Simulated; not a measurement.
Species: Sb+. Configuration: [Kr] 4d10 5s2 5p2. Calculated with a radial shooting solver on a logarithmic mesh with Libxc functionals: scalar-relativistic Kohn-Sham, LDA (Slater exchange, Perdew-Wang correlation), spin-polarised, spherical densities, point nucleus; open shells are filled with parallel spins first (spin-orbit coupling, left out, can overturn this in heavy ions).

Local quantities along the radius. ELF = 1/(1 + alpha^2) is the electron localisation function; alpha = (tau - tau_W)/tau_unif compares the Pauli kinetic energy density with that of the uniform gas (summed over spins); r v_xc is r times the local exchange-correlation potential of spin up (hartree bohr). tau is taken from the large components.

| r (bohr) | ELF | alpha | r v_xc |
|---|---|---|---|
| 0.001564 | 0.999 | 0.02349 | -0.07598 |
| 0.001835 | 0.999 | 0.02395 | -0.08767 |
| 0.002137 | 0.999 | 0.02461 | -0.1003 |
| 0.002487 | 0.999 | 0.02554 | -0.1145 |
| 0.002919 | 0.999 | 0.02689 | -0.1314 |
| 0.003398 | 0.999 | 0.02859 | -0.1495 |
| 0.003988 | 0.999 | 0.03095 | -0.1706 |
| 0.004642 | 0.999 | 0.03392 | -0.1928 |
| 0.005404 | 0.999 | 0.03783 | -0.2172 |
| 0.006342 | 0.998 | 0.04336 | -0.2451 |
| 0.007383 | 0.997 | 0.05051 | -0.2734 |
| 0.008664 | 0.996 | 0.06101 | -0.3050 |
| 0.01009 | 0.994 | 0.07521 | -0.3361 |
| 0.01174 | 0.991 | 0.09582 | -0.3676 |
| 0.01378 | 0.984 | 0.1286 | -0.4002 |
| 0.01604 | 0.970 | 0.1771 | -0.4298 |
| 0.01882 | 0.937 | 0.2588 | -0.4581 |
| 0.02192 | 0.871 | 0.3844 | -0.4817 |
| 0.02551 | 0.747 | 0.5820 | -0.5019 |
| 0.02994 | 0.560 | 0.8856 | -0.5210 |
| 0.03485 | 0.401 | 1.222 | -0.5407 |
| 0.0409 | 0.321 | 1.455 | -0.5690 |
| 0.04762 | 0.340 | 1.395 | -0.6086 |
| 0.05543 | 0.444 | 1.119 | -0.6618 |
| 0.06505 | 0.599 | 0.8183 | -0.7273 |
| 0.07573 | 0.712 | 0.6363 | -0.7892 |
| 0.08887 | 0.755 | 0.5696 | -0.8429 |
| 0.1035 | 0.716 | 0.6303 | -0.8755 |
| 0.1204 | 0.582 | 0.8483 | -0.8900 |
| 0.1413 | 0.394 | 1.241 | -0.8986 |
| 0.1645 | 0.317 | 1.468 | -0.9252 |
| 0.1916 | 0.396 | 1.234 | -0.9871 |
| 0.2248 | 0.590 | 0.8343 | -1.076 |
| 0.2617 | 0.728 | 0.6116 | -1.148 |
| 0.3071 | 0.765 | 0.5542 | -1.176 |
| 0.3575 | 0.680 | 0.6859 | -1.143 |
| 0.4162 | 0.418 | 1.181 | -1.067 |
| 0.4884 | 0.197 | 2.016 | -1.007 |
| 0.5686 | 0.268 | 1.653 | -1.036 |
| 0.6673 | 0.583 | 0.8453 | -1.134 |
| 0.7768 | 0.749 | 0.5795 | -1.209 |
| 0.9043 | 0.755 | 0.5698 | -1.227 |
| 1.061 | 0.659 | 0.7195 | -1.182 |
| 1.235 | 0.490 | 1.020 | -1.102 |
| 1.45 | 0.326 | 1.437 | -1.018 |
| 1.688 | 0.286 | 1.580 | -0.9683 |
| 1.965 | 0.383 | 1.269 | -0.9473 |
| 2.306 | 0.575 | 0.8589 | -0.9292 |
| 2.684 | 0.695 | 0.6619 | -0.8905 |
| 3.15 | 0.697 | 0.6596 | -0.8146 |
| 3.667 | 0.584 | 0.8436 | -0.7102 |
| 4.269 | 0.371 | 1.302 | -0.5838 |
| 5.01 | 0.144 | 2.439 | -0.4421 |
| 5.832 | 0.036 | 5.199 | -0.3143 |
| 6.844 | 0.005 | 13.93 | -0.2000 |
| 7.968 | 0.001 | 43.75 | -0.1174 |

On this mesh the ELF has minima near r = 0.041, 0.16, 0.49, 1.7 bohr, which separate the shells, and maxima near 0.089 (0.76), 0.31 (0.77), 0.90 (0.75), 3.2 (0.70).

The calculation behind this needed 0.36 s of wall time on one thread (processor not recorded).
